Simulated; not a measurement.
# Molecular dynamics of BClF2H2O

Input file:

```yaml
crystal:
  periodic: [false, false, false]
  atoms:
    - { symbol: B, position_ang: [0.053331, -0.314549, -0.078124] }
    - { symbol: Cl, position_ang: [-0.053429, 0.173158, 2.114721] }
    - { symbol: F, position_ang: [1.173399, 0.235092, -0.49297] }
    - { symbol: F, position_ang: [-1.111501, 0.015734, -0.615968] }
    - { symbol: O, position_ang: [0.163892, -1.72121, 0.345772] }
    - { symbol: H, position_ang: [-0.684635, -2.183851, 0.158013] }
    - { symbol: H, position_ang: [0.108443, -1.233975, 1.529255] }
basis:
  gaussian: { orbitals: "6-31G*" }
hamiltonian:
  xc: lda
md:
  timestep: 0.5
  n_steps: 200
  ensemble: nve
  temperature: 300.0
  initial_velocities: maxwell_boltzmann
  seed: 7035
```

Command:

```bash
$ dft run input.yaml --threads 1 --pin off --max-ram 2048MiB --backend cpu --events-out ev --progress --plain --runs-dir out
```

It starts at the highest image of a converged band, a first-order saddle point between two minima.

Output, in part (one step line in 7, the closing report, with atoms numbered from 0):

```
md step     0: t =     0.00 fs  T =   300.0 K  F+E_penalty+E_count = -20618.27642983 eV  E_kin = 0.193890 eV  conserved = -20618.08253983 eV  (25 SCF iters)
md step     7: t =     3.50 fs  T =   242.9 K  F+E_penalty+E_count = -20618.23936286 eV  E_kin = 0.156975 eV  conserved = -20618.08238805 eV  (29 SCF iters)
md step    14: t =     7.00 fs  T =   161.9 K  F+E_penalty+E_count = -20618.18684117 eV  E_kin = 0.104654 eV  conserved = -20618.08218743 eV  (29 SCF iters)
md step    21: t =    10.50 fs  T =   162.9 K  F+E_penalty+E_count = -20618.18752245 eV  E_kin = 0.105269 eV  conserved = -20618.08225361 eV  (30 SCF iters)
md step    28: t =    14.00 fs  T =   216.8 K  F+E_penalty+E_count = -20618.22251258 eV  E_kin = 0.140097 eV  conserved = -20618.08241558 eV  (28 SCF iters)
md step    35: t =    17.50 fs  T =   255.9 K  F+E_penalty+E_count = -20618.24794277 eV  E_kin = 0.165384 eV  conserved = -20618.08255879 eV  (29 SCF iters)
md step    42: t =    21.00 fs  T =   248.3 K  F+E_penalty+E_count = -20618.24254041 eV  E_kin = 0.160470 eV  conserved = -20618.08207041 eV  (28 SCF iters)
md step    49: t =    24.50 fs  T =   385.7 K  F+E_penalty+E_count = -20618.33189668 eV  E_kin = 0.249274 eV  conserved = -20618.08262276 eV  (29 SCF iters)
md step    56: t =    28.00 fs  T =   391.2 K  F+E_penalty+E_count = -20618.33536428 eV  E_kin = 0.252843 eV  conserved = -20618.08252106 eV  (28 SCF iters)
md step    63: t =    31.50 fs  T =   331.9 K  F+E_penalty+E_count = -20618.29664193 eV  E_kin = 0.214528 eV  conserved = -20618.08211363 eV  (27 SCF iters)
md step    70: t =    35.00 fs  T =   453.6 K  F+E_penalty+E_count = -20618.37585857 eV  E_kin = 0.293152 eV  conserved = -20618.08270648 eV  (29 SCF iters)
md step    77: t =    38.50 fs  T =   556.6 K  F+E_penalty+E_count = -20618.44228940 eV  E_kin = 0.359712 eV  conserved = -20618.08257756 eV  (29 SCF iters)
md step    84: t =    42.00 fs  T =   605.8 K  F+E_penalty+E_count = -20618.47339043 eV  E_kin = 0.391501 eV  conserved = -20618.08188965 eV  (29 SCF iters)
md step    91: t =    45.50 fs  T =   823.1 K  F+E_penalty+E_count = -20618.61448278 eV  E_kin = 0.531978 eV  conserved = -20618.08250460 eV  (28 SCF iters)
md step    98: t =    49.00 fs  T =   968.1 K  F+E_penalty+E_count = -20618.70882805 eV  E_kin = 0.625680 eV  conserved = -20618.08314800 eV  (28 SCF iters)
md step   105: t =    52.50 fs  T =   885.0 K  F+E_penalty+E_count = -20618.65459559 eV  E_kin = 0.572006 eV  conserved = -20618.08258991 eV  (29 SCF iters)
md step   112: t =    56.00 fs  T =   836.9 K  F+E_penalty+E_count = -20618.62303977 eV  E_kin = 0.540896 eV  conserved = -20618.08214399 eV  (28 SCF iters)
md step   119: t =    59.50 fs  T =   800.4 K  F+E_penalty+E_count = -20618.60009944 eV  E_kin = 0.517324 eV  conserved = -20618.08277574 eV  (29 SCF iters)
md step   126: t =    63.00 fs  T =   585.2 K  F+E_penalty+E_count = -20618.46093159 eV  E_kin = 0.378227 eV  conserved = -20618.08270507 eV  (29 SCF iters)
md step   133: t =    66.50 fs  T =   464.8 K  F+E_penalty+E_count = -20618.38279713 eV  E_kin = 0.300394 eV  conserved = -20618.08240359 eV  (29 SCF iters)
md step   140: t =    70.00 fs  T =   409.2 K  F+E_penalty+E_count = -20618.34652915 eV  E_kin = 0.264434 eV  conserved = -20618.08209513 eV  (28 SCF iters)
md step   147: t =    73.50 fs  T =   378.2 K  F+E_penalty+E_count = -20618.32666192 eV  E_kin = 0.244435 eV  conserved = -20618.08222675 eV  (28 SCF iters)
md step   154: t =    77.00 fs  T =   523.1 K  F+E_penalty+E_count = -20618.42099430 eV  E_kin = 0.338074 eV  conserved = -20618.08292012 eV  (28 SCF iters)
md step   161: t =    80.50 fs  T =   613.4 K  F+E_penalty+E_count = -20618.47935208 eV  E_kin = 0.396446 eV  conserved = -20618.08290642 eV  (27 SCF iters)
md step   168: t =    84.00 fs  T =   517.6 K  F+E_penalty+E_count = -20618.41655751 eV  E_kin = 0.334508 eV  conserved = -20618.08204978 eV  (27 SCF iters)
md step   175: t =    87.50 fs  T =   547.6 K  F+E_penalty+E_count = -20618.43641409 eV  E_kin = 0.353922 eV  conserved = -20618.08249238 eV  (28 SCF iters)
md step   182: t =    91.00 fs  T =   526.6 K  F+E_penalty+E_count = -20618.42329253 eV  E_kin = 0.340353 eV  conserved = -20618.08293973 eV  (28 SCF iters)
md step   189: t =    94.50 fs  T =   374.1 K  F+E_penalty+E_count = -20618.32428192 eV  E_kin = 0.241763 eV  conserved = -20618.08251858 eV  (28 SCF iters)
md step   196: t =    98.00 fs  T =   370.6 K  F+E_penalty+E_count = -20618.32177726 eV  E_kin = 0.239514 eV  conserved = -20618.08226281 eV  (28 SCF iters)
md step   200: t =   100.00 fs  T =   435.2 K  F+E_penalty+E_count = -20618.36422672 eV  E_kin = 0.281296 eV  conserved = -20618.08293079 eV  (27 SCF iters)
Total energy: -20618.36424716 eV, -757.7109104538 hartree
Atom 0 at     0.059078    -0.058285     0.268294 Å, force    -0.046607    -1.405398    -0.282551 eV/Å
Atom 1 at    -0.083420     0.382402     2.036241 Å, force     0.207398    -0.295838    -1.020784 eV/Å
Atom 2 at     1.209023     0.078193    -0.393060 Å, force    -0.478378     1.126918     0.349873 eV/Å
Atom 3 at    -1.121014    -0.118319    -0.417334 Å, force     0.419894     0.975268     0.193314 eV/Å
Atom 4 at     0.198095    -1.950566     0.016750 Å, force     0.335198    -0.442780     1.400836 eV/Å
Atom 5 at    -0.608100    -1.963916    -0.530113 Å, force    -0.439807    -0.127979    -0.175032 eV/Å
Atom 6 at    -0.009977    -2.436860     0.857765 Å, force     0.002302     0.169810    -0.465656 eV/Å
Dipole moment:    -0.274700    -0.669386    -0.046949 e Å
```

All steps were run. The conserved energy stayed within 0.093 meV per atom of its start (net change -0.056 meV per atom), so the integration is sound. The kinetic energy rose, since the run started high on the potential surface and went downhill. It ends in pieces (BClF2 + H2O), so much of that is their flight and rotation, not heat. A run of 0.1 ps of so small a system gives no equilibrium averages. The orbitals stay closed-shell, which can raise the energy where a bond breaks towards radicals; this wasn't checked here.

Between its relaxed ends the band would form Cl2–H7 and break B1–Cl2, O5–H7. These pairs go: Cl2–H7 1.53 → 3.06 Å, B1–Cl2 2.25 → 1.83 Å, O5–H7 1.28 → 0.99 Å. In the last frame they stand as before the step (other bonds may differ from the relaxed reactants and products). Also parted: B1–O5 1.47 → 1.91 Å. It ends as BClF2 + H2O. Pairs count as bonded within 1.25 times the sum of covalent radii (0.12 Å more for H–H).

Last frame:

```xyz
7
Properties=species:S:1:pos:R:3
B 0.059 -0.058 0.268
Cl -0.083 0.382 2.036
F 1.209 0.078 -0.393
F -1.121 -0.118 -0.417
O 0.198 -1.951 0.017
H -0.608 -1.964 -0.530
H -0.010 -2.437 0.858
```

Time of the run: 4.7 min on 1 thread of Arm Neoverse V1, on a shared host, peak memory 0.14 GiB.
